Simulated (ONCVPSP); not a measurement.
**PBEsol ONCV dataset for chlorine (Cl), scalar-relativistic all-electron reference.**

* Element: chlorine
* Generator: ONCVPSP 4.0.1
* Type: optimised norm-conserving Vanderbilt (ONCV)
* Functional: PBEsol
* Relativity: scalar-relativistic
* Frozen core: [Ne]
* Valence charge: 7
* Reference configuration: 3s2 3p5
* Partial waves: 3s: rc 1.25 bohr, ncon 4, nbas 9, qcut 6.6 1/bohr, 3 projectors, debl 2.4 Ha; 3p: rc 1.20 bohr, ncon 4, nbas 8, qcut 6.7 1/bohr, 2 projectors, debl 1.9 Ha; d scattering state at 0.17 Ha: rc 1.25 bohr, ncon 4, nbas 8, qcut 7.1 1/bohr, 1 projector
* Local potential: polynomial inside 1.05 bohr (lpopt 5, dvloc0 0 Ha)
* Core correction: none

All-electron outer shells of the reference configuration (PBEsol, scalar-relativistic, ld1.x):

```
shell  level (eV)  outermost node (bohr)  outermost maximum (bohr)
   2s     -252.19                   0.12                      0.36
   2p     -191.42                      –                      0.30
   3s      -20.62                   0.56                      1.27
   3p       -8.56                   0.53                      1.43
```

Task: Does the generator finish with these settings?

Result: Yes, a potential is produced and its reference levels are reproduced.

Task: Estimate the cutoffs (Ha) at which the residual kinetic energy of the hardest occupied pseudo-wave falls to 1 and 0.1 mHa per electron.

Result: 17 Ha and 20 Ha. The cutoffs count occupied waves only; projector 2 of the p channel, the hardest unoccupied one, needs 106 Ha at the loose tolerance.

Task: What does a ghost test show?

Result: Ghosts flagged at negative energy: s at -212.0 eV; GHOST(+) flags only above 600 eV. A true bound ghost makes a file unfit for plane-wave use.

Task: Which valence shell sets the plane-wave cutoff?

Result: 3s: 17 Ha for 1 mHa per electron, against 10 Ha for 3p.

Task: Tests: 3s2 3p4; 3s2 3p3; 3s2 3p2; 3s1 3p6. Which has the largest error in its energy relative to the reference configuration, and how large is it?

Result: 3s2 3p2, with +53 meV (all-electron minus pseudo) on +77.49 eV.

Time and hardware: the ONCVPSP run behind this took 3.1 s of wall time on one thread (processor not recorded).
